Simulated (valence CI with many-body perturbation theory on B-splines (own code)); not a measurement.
# Which ion has this spectrum?

A relativistic CI+MBPT calculation for an atom or ion with 33 electrons gives these levels (eV):

```csv
J,Parity,E,g
3/2,odd,0.00,1.33
3/2,even,274.56,0.78
5/2,even,416.86,1.19
3/2,odd,675.25,1.46
5/2,odd,682.80,1.18
1/2,odd,695.20,0.65
5/2,odd,712.60,0.85
7/2,odd,756.90,1.13
5/2,even,870.07,1.46
1/2,even,895.60,2.01
3/2,even,897.23,1.18
5/2,even,947.53,0.96
3/2,even,949.28,0.89
1/2,even,949.31,0.19
```

The energies are calculated, and their last digits are not significant.

Task: Which is it?
A. Hs75+
B. Sg73+
C. Db72+
D. Bh74+

Result: B. Sg73+, ground level (4s^2 4p1/2^2 4p3/2) J=3/2.

The calculation behind this took 3.1 min of wall time on one thread of Intel Xeon 6975P-C (Granite Rapids). The host was shared with other jobs.
